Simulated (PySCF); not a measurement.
**Finite-field polarisability of Ar⁺ (argon, charge +1)**

[Ne] 3s2 3p5, 2P determinant. All numbers are calculated (PySCF 2.14, scalar relativity by spin-free X2C-1e, in x2c-TZVPPall with one added diffuse shell each of s, p, d type (6s6p4d1f, 51 functions)). Frozen: [Ne]. Energy changes in a uniform field (μhartree):

```json
{"axis": "x", "F (au)": "0.0055", "HF": "-100.469", "MP2": "-100.052", "CCSD": "-99.666", "CCSD(T)": "-99.730"}
{"axis": "x", "F (au)": "0.011", "HF": "-401.908", "MP2": "-400.245", "CCSD": "-398.705", "CCSD(T)": "-398.960"}
{"axis": "y", "F (au)": "0.0054", "HF": "-100.556", "MP2": "-100.705", "CCSD": "-100.410", "CCSD(T)": "-100.543"}
{"axis": "y", "F (au)": "0.0108", "HF": "-402.291", "MP2": "-402.894", "CCSD": "-401.712", "CCSD(T)": "-402.248"}
```

By symmetry the remaining axis equals y.

Question: Derive α along x at CCSD(T) from the two fields.

Answer: With ΔE = −αF²/2 − γF⁴/24, α = −(16 ΔE(F) − ΔE(2F))/(6F²) = 6.593 bohr³.

Question: And the mean polarisability at each level?

Answer: The components xx, yy, zz at CCSD(T) are 6.593, 6.896, 6.896, the third axis being equal by symmetry to one of the two computed. Means: HF 6.812, MP2 6.809, CCSD 6.787, CCSD(T) 6.795 bohr³.
